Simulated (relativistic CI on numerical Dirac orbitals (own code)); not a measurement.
## Cm LXVIII: q coefficients and field-shift factors

These numbers are calculated, not measured: Dirac-Coulomb-Breit CI, orbitals from a KLI potential per configuration, derivatives by finite differences, unscaled Slater integrals, QED left out (own radial code, finite nucleus).

Configuration list (outside the closed core [Ar] 3d10): 4s, 4p, 4d, 4f, 5s, 5p, 5d, 5f. Levels of other configurations are missing.

With x = (α/α₀)² − 1 an excitation energy changes as ω = ω₀ + qx; K = 2q/ω₀ is the relative enhancement. Terms are leading LS components, so labels can repeat. The field-shift factor is F = δν/δ⟨r²⟩ for the transition from the lowest level.

Lowest level 4s 2S_1/2.

| Level | ω₀ (cm⁻¹) | q (cm⁻¹) | K | F (GHz/fm²) |
| --- | --- | --- | --- | --- |
| 4p 2P°_1/2 | 1310264 | 385600 | 0.589 | -19600 |
| 4p 2P°_3/2 | 4594579 | 5.103e+06 | 2.22 | -22500 |
| 4d 2D_3/2 | 6426755 | 5.253e+06 | 1.63 | -22400 |
| 4d 2D_5/2 | 7086959 | 5.951e+06 | 1.68 | -22400 |
| 4f 2F°_5/2 | 8988201 | 5.927e+06 | 1.32 | -22200 |
| 4f 2F°_7/2 | 9188953 | 6.122e+06 | 1.33 | -22100 |
| 5s 2S_1/2 | 16690697 | 3.17e+06 | 0.38 | -11600 |
| 5p 2P°_1/2 | 17332838 | 3.334e+06 | 0.385 | -20800 |
| 5p 2P°_3/2 | 18899069 | 5.55e+06 | 0.587 | -22200 |
| 5d 2D_3/2 | 19785325 | 5.619e+06 | 0.568 | -22200 |
| 5d 2D_5/2 | 20110181 | 5.962e+06 | 0.593 | -22100 |
| 5f 2F°_5/2 | 20963523 | 5.949e+06 | 0.568 | -22000 |
| 5f 2F°_7/2 | 21075315 | 6.059e+06 | 0.575 | -22000 |

At this charge energies of transitions that change n are usually good to better than 1 %, and those within a shell (Δn = 0) to a few per cent.
